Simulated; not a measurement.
Values are calculated unless marked as measured or tabulated.
Ionisation ladder of bismuth, from Bi44+ to Bi65+. Each ion is in the ground configuration listed by NIST, and IE = E(next ion) - E(this ion). Code: a radial shooting solver on a logarithmic mesh with Libxc functionals. Model: Dirac Kohn-Sham, exchange-only PBE, spin-unpolarised, spherical densities, finite nucleus; open shells fill j = l - 1/2 first; Fermi nuclear charge, rms radius 5.5211 fm.

species      configuration  E (hartree)  IE, Delta-SCF (eV)  -e(HOMO) (eV)   HOMO  <r> HOMO (bohr)  IE, NIST (eV)       kind  error (eV)
Bi44+             [Kr] 4d3  -20289.3683              2255.7         2223.0  4d3/2            0.352           2253     theory        +2.7
Bi45+             [Kr] 4d2  -20206.4736              2321.4         2288.5  4d3/2            0.349           2321     theory        +0.4
Bi46+             [Kr] 4d1  -20121.1620              2387.7         2354.5  4d3/2            0.347           2385     theory        +2.7
Bi47+                 [Kr]  -20033.4142              2643.1         2610.9  4p3/2            0.358           2641     theory        +2.1
Bi48+    [Ar] 3d10 4s2 4p5  -19936.2832              2707.6         2675.3  4p3/2            0.356           2703     theory        +4.6
Bi49+    [Ar] 3d10 4s2 4p4  -19836.7822              2772.3         2739.9  4p3/2            0.355           2771     theory        +1.3
Bi50+    [Ar] 3d10 4s2 4p3  -19734.9026              2837.2         2804.7  4p3/2            0.353           2835     theory        +2.2
Bi51+    [Ar] 3d10 4s2 4p2  -19630.6370              3088.4         3053.6  4p1/2            0.330           3078     theory       +10.4
Bi52+    [Ar] 3d10 4s2 4p1  -19517.1394              3158.2         3123.3  4p1/2            0.328           3151     theory        +7.2
Bi53+        [Ar] 3d10 4s2  -19401.0775              3345.6         3311.1  4s1/2            0.332           3329     theory       +16.6
Bi54+        [Ar] 3d10 4s1  -19278.1288              3415.1         3380.2  4s1/2            0.330           3402  semi-emp.       +13.3
Bi55+            [Ar] 3d10  -19152.6273              5598.0         5523.6  3d5/2            0.154           5599     theory        -1.0
Bi56+             [Ar] 3d9  -18946.9040              5747.7         5672.6  3d5/2            0.153           5740     theory        +7.7
Bi57+             [Ar] 3d8  -18735.6785              5898.9         5823.1  3d5/2            0.152           5892     theory        +6.9
Bi58+             [Ar] 3d7  -18518.8978              6051.5         5975.0  3d5/2            0.151           6054     theory        -2.5
Bi59+             [Ar] 3d6  -18296.5098              6205.5         6128.2  3d5/2            0.150           6208     theory        -2.5
Bi60+             [Ar] 3d5  -18068.4629              6360.8         6282.9  3d5/2            0.149           6358     theory        +2.8
Bi61+             [Ar] 3d4  -17834.7069              6650.6         6569.8  3d3/2            0.144           6648     theory        +2.6
Bi62+             [Ar] 3d3  -17590.3036              6813.0         6731.5  3d3/2            0.143           6804     theory        +9.0
Bi63+             [Ar] 3d2  -17339.9307              6976.8         6894.7  3d3/2            0.142           6977     theory        -0.2
Bi64+             [Ar] 3d1  -17083.5385              7141.9         7059.1  3d3/2            0.141           7137     theory        +4.9
Bi65+                 [Ar]  -16821.0792              7594.0         7523.1  3p3/2            0.164           7580     theory       +14.0

Reference values: NIST Atomic Spectra Database (exp. = measured, semi-emp. = semi-empirical, theory = theoretical value adopted there). Errors are taken from the NIST values before rounding. The ionisation energy per charge of the ion left behind rises most, in proportion, at Bi55+ ([Ar] 3d10), from 62.092 to 99.965 eV. Spin polarisation and multiplet splitting are left out, so open shells lie too high by an amount that depends on their filling.

Beside tabulated values, note that spin-unpolarised runs miss the spin-polarisation part of the exchange energy of open shells.

Time and hardware: 23 timed runs behind this took 0.05 to 0.09 s of wall time each (median 0.06 s), on one thread (processor not recorded).
